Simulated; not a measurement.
All-electron atom: Sg XXII in [Hg] 6p5 (not the ground configuration). Calculated with a radial shooting solver on a logarithmic mesh with Libxc functionals: Dirac Kohn-Sham, PBEsol, spin-unpolarised, spherical densities, finite nucleus; open shells fill j = l - 1/2 first; Fermi nuclear charge, rms radius 5.97 fm (estimated from 0.836 A^(1/3) + 0.57 fm).

Radial electron density D(r) = 4 pi r^2 rho(r):

```
   r/bohr * D(r) (the largest magnitude, 213, reaches the edge; | marks zero)
0.0008291 |          *
0.0009499 |            *
 0.001097 |              *
 0.001257 |                *
 0.001452 |                   *
 0.001663 |                     *
 0.001921 |                         *
   0.0022 |                            *
 0.002541 |                               *
 0.002911 |                                  *
 0.003362 |                                      *
 0.003852 |                                        *
 0.004449 |                                           *
 0.005097 |                                             *
 0.005886 |                                              *
 0.006744 |                                              *
 0.007788 |                                             *
 0.008923 |                                            *
  0.01031 |                                          *
  0.01181 |                                        *
  0.01363 |                                       *
  0.01562 |                                       *
  0.01804 |                                         *
  0.02067 |                                            *
  0.02387 |                                                *
  0.02735 |                                                   *
  0.03158 |                                                      *
  0.03618 |                                                      *
  0.04179 |                                                   *
  0.04788 |                                                *
  0.05529 |                                             *
  0.06335 |                                             *
  0.07316 |                                                *
  0.08382 |                                                    *
   0.0968 |                                                      *
   0.1109 |                                                   *
   0.1281 |                                            *
   0.1467 |                                     *
   0.1695 |                                   *
   0.1942 |                                      *
   0.2242 |                                         *
   0.2569 |                                       *
   0.2967 |                                *
   0.3399 |                        *
   0.3925 |                 *
   0.4497 |               *
   0.5194 |             *
    0.595 |           *
   0.6872 |        *
   0.7873 |      *
   0.9093 |    *
    1.042 |  *
    1.203 | *
    1.378 |*
    1.592 *
    1.824 *
    2.106 *
    2.413 *
    2.787 *
```

D(r) has 4 maxima, at r = 0.00648, 0.0337, 0.0960, 0.232 bohr, and minima at 0.0147, 0.0594, 0.167 bohr, inside which lie 2.18, 10.69, 30.06 electrons.

Cost: the run behind this took 0.13 s on one thread (processor not recorded).
